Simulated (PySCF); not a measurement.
Computed with PBE0-D3(BJ)/def2-TZVP (PySCF 2.14.0).

```python
import json, numpy as np
from pyscf import gto, dft
from fastk import lowrank_exchange
atoms = """
C      1.462662     0.550758     0.215904
C      0.213232    -0.068298    -0.425076
Si    -1.204072     1.159761    -0.482001
Si    -0.277332    -1.661331     0.436151
H      1.780264     1.455886    -0.309541
H      1.276305     0.828464     1.257277
H      2.306267    -0.145324     0.211589
H      0.425085    -0.338262    -1.468397
H     -2.384953     0.583275    -1.179508
H     -0.779100     2.394196    -1.199340
H     -1.604080     1.540854     0.900434
H     -0.643468    -1.383332     1.852141
H      0.866596    -2.615483     0.431104
H     -1.437406    -2.301164    -0.240734
"""
def scf(charge, spin, dm0=None):
    mol = gto.M(atom=atoms, basis='def2-tzvp', ecp={}, charge=charge, spin=spin, verbose=4, max_memory=1680)
    mf = dft.KS(mol, xc='pbe0').density_fit(auxbasis="def2-universal-jkfit")
    mf.disp = 'd3bj'
    mf.grids.level = 3
    mf.conv_tol = 1e-8
    mf.max_cycle = 60
    mf.kernel(dm0)
    if not mf.converged:
        mf = mf.newton().run(mf.mo_coeff, mf.mo_occ).undo_soscf()
    return mf
mf = scf(0, 0)
lowrank_exchange(mf)  # same exchange matrices as the stock routine, built faster for response steps
e, occ = np.ravel(mf.mo_energy), np.ravel(mf.mo_occ)
ev = 27.211386245988
occupied, empty = np.sort(e[occ > 0]) * ev, np.sort(e[occ == 0]) * ev
print("highest occupied levels (eV):", np.round(occupied[-6:], 3))
print("lowest empty levels (eV):", np.round(empty[:6], 3))
res = dict(converged=bool(mf.converged), energy=mf.e_tot, dispersion=float(mf.get_dispersion()) if mf.do_disp() else 0.0, nlc=bool(mf.do_nlc()), nao=mf.mol.nao, cycles=mf.cycles,
           occupied=occupied[-8:].tolist(), empty=empty[:8].tolist(), dipole=mf.dip_moment().tolist(), s2=float(mf.spin_square()[0]),
           mulliken=mf.mulliken_pop(verbose=3)[1].tolist(), meta_lowdin=mf.mulliken_meta(verbose=3)[1].tolist())
mf.grids = dft.gen_grid.Grids(mf.mol).set(level=1).build()  # coarser grid for the response steps
res["stable_to_uks"] = bool(mf.stability(internal=False, external=True, return_status=True)[3])
json.dump(res, open("result.json", "w"))
```

Output (fastk is a local helper that only speeds up exchange builds; the second block of atomic charges is the meta-Löwdin one):

```
nuclear repulsion = 223.359877590543
number of shells = 88
number of NR pGTOs = 298
number of NR cGTOs = 196
basis = def2-tzvp
ecp = {}

******** <class 'pyscf.df.df_jk.DFRKS'> ********
method = DFRKS
initial guess = minao
damping factor = 0
level_shift factor = 0
DIIS = <class 'pyscf.scf.diis.CDIIS'>
diis_start_cycle = 1
diis_space = 8
diis_damp = 0
SCF conv_tol = 1e-08
SCF conv_tol_grad = None
SCF max_cycles = 60
direct_scf = False
XC library pyscf.dft.libxc version 7.1.2
    S. Lehtola, C. Steigemann, M. J. T. Oliveira, and M. A. L. Marques,  SoftwareX 7, 1–5 (2018)
XC functionals = pbe0
    C. Adamo and V. Barone,  J. Chem. Phys. 110, 6158 (1999)
    M. Ernzerhof and G. E. Scuseria,  J. Chem. Phys. 110, 5029 (1999)
radial grids:
    Treutler-Ahlrichs [JCP 102, 346 (1995); DOI:10.1063/1.469408] (M4) radial grids

becke partition: Becke, JCP 88, 2547 (1988); DOI:10.1063/1.454033
grids dens level: 3
symmetrized grids: False
small_rho_cutoff = 0
Initial guess from minao.
tot grids = 164680
******** <class 'pyscf.df.df.DF'> ********
auxbasis = def2-universal-jkfit
Calc dispersion correction with DFTD3.
Parameters: xc=pbe0, version=d3bj, atm=False
init E= -660.782194063757
  HOMO = -0.331605756274876  LUMO = -0.0333490896816429  gap/eV = 8.11598
cycle= 1 E= -660.882622393495  delta_E= -0.1  |g|= 0.345  |ddm|= 2.51
  HOMO = -0.257340464177872  LUMO = 0.0235755445130779  gap/eV = 7.64411
cycle= 2 E= -660.865788193005  delta_E= 0.0168  |g|= 0.415  |ddm|= 0.538
  HOMO = -0.308812217089598  LUMO = 0.0106193898613868  gap/eV = 8.69218
cycle= 3 E= -660.910802430461  delta_E= -0.045  |g|= 0.0461  |ddm|= 0.322
  HOMO = -0.303717061739455  LUMO = 0.0113671837306816  gap/eV = 8.57388
cycle= 4 E= -660.911331016576  delta_E= -0.000529  |g|= 0.0129  |ddm|= 0.0417
  HOMO = -0.305260174393265  LUMO = 0.0109854979086832  gap/eV = 8.60548
cycle= 5 E= -660.911364469941  delta_E= -3.35e-05  |g|= 0.00511  |ddm|= 0.0105
  HOMO = -0.305094595279591  LUMO = 0.011099128156694  gap/eV = 8.60407
cycle= 6 E= -660.911370667364  delta_E= -6.2e-06  |g|= 0.000439  |ddm|= 0.00309
  HOMO = -0.30503326782782  LUMO = 0.0111379405274006  gap/eV = 8.60346
cycle= 7 E= -660.911370724955  delta_E= -5.76e-08  |g|= 9.67e-05  |ddm|= 0.000494
  HOMO = -0.305034133832539  LUMO = 0.0111372809605893  gap/eV = 8.60346
cycle= 8 E= -660.911370728101  delta_E= -3.15e-09  |g|= 1.45e-05  |ddm|= 0.000104
  HOMO = -0.305035284323271  LUMO = 0.0111367953867441  gap/eV = 8.60348
Extra cycle  E= -660.911370728132  delta_E= -3.1e-11  |g|= 1.16e-05  |ddm|= 2.47e-05
converged SCF energy = -660.911370728132
highest occupied levels (eV): [-10.146  -9.544  -9.503  -9.43   -8.931  -8.3  ]
lowest empty levels (eV): [0.303 0.796 1.295 1.343 1.548 1.636]
Calc dispersion correction with DFTD3.
Parameters: xc=pbe0, version=d3bj, atm=False
Dipole moment(X, Y, Z, Debye):  0.86310,  0.15469, -0.39561
 ** Mulliken atomic charges  **
charge of    0C =     -0.38497
charge of    1C =     -0.25108
charge of    2Si =      0.12499
charge of    3Si =      0.12494
charge of    4H =      0.13585
charge of    5H =      0.13569
charge of    6H =      0.13583
charge of    7H =      0.11469
charge of    8H =     -0.02063
charge of    9H =     -0.02652
charge of   10H =     -0.02083
charge of   11H =     -0.02083
charge of   12H =     -0.02651
charge of   13H =     -0.02062
 ** Mulliken atomic charges  **
charge of    0C =     -0.33661
charge of    1C =     -0.52976
charge of    2Si =      0.47085
charge of    3Si =      0.47085
charge of    4H =      0.11713
charge of    5H =      0.11541
charge of    6H =      0.11713
charge of    7H =      0.13137
charge of    8H =     -0.09093
charge of    9H =     -0.09262
charge of   10H =     -0.09464
charge of   11H =     -0.09464
charge of   12H =     -0.09262
charge of   13H =     -0.09092
tot grids = 47904
rhf_real2complex: lowest eigs of H = [0.26486392 0.28136084 0.2882668 ]
<class 'pyscf.df.df_jk.DFRKS'> wavefunction is stable in the real -> complex stability analysis
rhf_external: lowest eigs of H = [0.23821467 0.24726762 0.25480289]
<class 'pyscf.df.df_jk.DFRKS'> wavefunction is stable in the RHF/RKS -> UHF/UKS stability analysis
```

Cost: roughly 80 core-seconds.
